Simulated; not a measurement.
Reactions of `C#CC1(C#C)CC1`.

Isolated molecules relaxed with PBE0-D4/def2-TZVP; ΔE leaves out vibrations. CCSD(T)/CBS is the MP2 limit (def2-TZVPP, def2-QZVPP) plus CCSD(T) − MP2 in def2-TZVPP, frozen cores. This one scheme is used for every species, atoms too. Functionals use def2-TZVPP. Open shells (•) are unrestricted, without spin–orbit coupling. Spin–orbit coupling would lower the free atoms: a little for C. Elements past krypton have def2 core potentials. For Sb outer-core shells are correlated without core-valence functions, so the limit isn't a true one: a few kJ/mol of doubt a bond, and 10 to 20 or more in all where bonds break to atoms. One conformer a species, not always the lowest.

| reaction | HF/CBS(def2) (kJ/mol) | r2SCAN-D4 (kJ/mol) | B2PLYP (kJ/mol) | ωB97X-V (kJ/mol) | CCSD(T)/CBS(def2) (kJ/mol) |
| --- | --- | --- | --- | --- | --- |
| `C#CC1(C#C)CC1` + `CNCN` → `C#CN(C)CN` + `C#CC1CC1` | 8 | 3 | 9 | 6 | 15 |
| `C#CC1(C#C)CC1` + `[OH][SbH2]` → `C#C[O][SbH2]` + `C#CC1CC1` | 37 | 40 | 44 | 41 | 55 |
| `C#CC1(C#C)CC1` + `CC(O)F` → `C#COC(C)F` + `C#CC1CC1` | 73 | 74 | 79 | 75 | 87 |
| `C#CC1(C#C)CC1` → 7 C• + 6 H• | 4348 | 5994 | 5929 | 5958 | 5950 |
| `C#CC1(C#C)CC1` + H₂ → `C#CC1CC1` + `C#C` | -65 | -37 | -44 | -42 | -41 |
| `C#CC1(C#C)CC1` + `OCF` → `C#COCF` + `C#CC1CC1` | 73 | 78 | 82 | 79 | 91 |

Largest T1 diagnostic: 0.015, for `C#C[O][SbH2]`.

Wall-clock times of runs on species here (2 to 14 atoms): PBE0-D4/def2-TZVPP single point (12 runs), 0.05 to 10 s each; CCSD(T)/def2-TZVPP single point (12 runs), 0.1 s to 16 min each. They ran on 2 to 4 threads of various AMD EPYC, Arm Neoverse and Intel Xeon processors (where recorded). Some hosts were shared, and the program was a development build.
